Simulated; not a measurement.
Hs4+, configuration [Xe] 4f14 5d10 5f14 6s1 6p6 6d4 7p1 (not the ground configuration). Method: scalar-relativistic Kohn-Sham, BLYP, spin-polarised, spherical densities, point nucleus; open shells are filled with parallel spins first (spin-orbit coupling, left out, can overturn this in heavy ions); computed with a radial shooting solver on a logarithmic mesh with Libxc functionals.

Normalised radial functions P(r) = r R(r), r in bohr:

r         6s down    6p up  6p down
0.001393   0.1519   0.0083   0.0084
0.001903   0.1689   0.0133   0.0134
0.0026     0.1811   0.0212   0.0214
0.003552   0.1835   0.0335   0.0337
0.004852   0.1693   0.0519   0.0523
0.006629   0.1303   0.0786   0.0793
0.009056   0.0597   0.1149   0.1158
0.01237   -0.0426   0.1588   0.1601
0.0169    -0.1600   0.2014   0.2030
0.02309   -0.2494   0.2214   0.2231
0.03155   -0.2425   0.1847   0.1862
0.0431    -0.0828   0.0601   0.0606
0.05888    0.1896  -0.1370  -0.1381
0.08043    0.3648  -0.2904  -0.2928
0.1099     0.1775  -0.2134  -0.2150
0.1501    -0.3041   0.1345   0.1357
0.2051    -0.4746   0.4092   0.4124
0.2802     0.0945   0.1510   0.1517
0.3828     0.6924  -0.4429  -0.4469
0.5229     0.2590  -0.5050  -0.5076
0.7144    -0.8087   0.2410   0.2464
0.976     -1.2227   0.9727   0.9794
1.333     -0.7934   1.0030   0.9999
1.822     -0.2695   0.5533   0.5481
2.488     -0.0458   0.1688   0.1688
3.4       -0.0033   0.0254   0.0260
4.644     -0.0001   0.0015   0.0016
6.345     0.0000   0.0000   0.0000
8.668     0.0000   0.0000   0.0000

6s down (empty): eigenvalue -155.12 eV, 5 radial nodes at r = 0.0110, 0.0477, 0.124, 0.270, 0.565 bohr, <r> = 1.01 bohr, 90 % of the charge inside 1.42 bohr. 6p up: eigenvalue -97.191 eV, 4 radial nodes at r = 0.0478, 0.135, 0.304, 0.658 bohr, <r> = 1.26 bohr, 90 % of the charge inside 1.79 bohr. 6p down: eigenvalue -94.261 eV, 4 radial nodes at r = 0.0478, 0.135, 0.304, 0.657 bohr, <r> = 1.25 bohr, 90 % of the charge inside 1.78 bohr.

Run time: the calculation behind this needed 0.53 s of wall time on one thread (processor not recorded).
